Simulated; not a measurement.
Neutral einsteinium inside a hard spherical wall (all orbitals vanish at R), configuration held at [Rn] 5f11 7s2 and not refilled when levels cross. Method: scalar-relativistic Kohn-Sham, PBEsol, spin-polarised, spherical densities, point nucleus; open shells are filled with parallel spins first (spin-orbit coupling, left out, can overturn this in heavy ions); computed with a radial shooting solver on a logarithmic mesh with Libxc functionals. Eigenvalues in eV for spin up, with the zero of energy where the potential of the charges vanishes at infinity; a dash marks a level that is unbound or too diffuse for the functional's potential to be trusted. A positive occupied level is held by the wall or, in an anion where self-interaction has pushed it up, behind a barrier. The pressure on the wall is -dE/dV.

| R (bohr) | E (hartree) | kinetic (hartree) | e(6s) | e(6p) | e(5f) | e(7s) | e(7p, empty) | e(6d, empty) | pressure (GPa) |
|---|---|---|---|---|---|---|---|---|---|
| free | -33823.1733 | 41317.548 | -58.959 | -25.083 | -5.306 | -4.100 | -0.827 | -0.742 | 0 |
| 15 | -33823.1732 | 41317.548 | -58.957 | -25.082 | -5.305 | -4.099 | -0.801 | -0.737 | < 0.0001 |
| 12 | -33823.1730 | 41317.551 | -58.939 | -25.063 | -5.287 | -4.085 | -0.695 | -0.704 | 0.00354 |
| 8 | -33823.1612 | 41317.646 | -58.464 | -24.594 | -4.819 | -3.650 | 0.499 | -0.154 | 0.434 |
| 5 | -33822.9277 | 41318.808 | -55.432 | -21.726 | -1.796 | 0.901 | 9.163 | 3.608 | 24.9 |
| 4 | -33822.3787 | 41321.286 | -51.762 | -18.353 | 2.038 | 8.869 | 22.270 | 8.737 | 150 |
| 3.5 | -33821.5940 | 41324.793 | -47.960 | -14.716 | 6.191 | 18.478 | 36.715 | 14.355 | 441 |
| 3 | -33819.7063 | 41332.968 | -41.037 | -7.526 | 14.034 | 38.221 | 64.152 | 25.269 | 1520 |
| 2.5 | -33814.5598 | 41353.813 | -27.147 | 8.628 | 29.851 | 82.662 | 121.19 | 49.050 | 6320 |
| 1.5 | -33731.6949 | 41643.660 | 123.51 | 202.29 | 157.90 | 528.35 | 634.55 | 300.58 | 278000 |

Cost: 10 timed runs behind this took 0.35 to 0.43 s of wall time each (median 0.38 s), on one thread (processor not recorded).
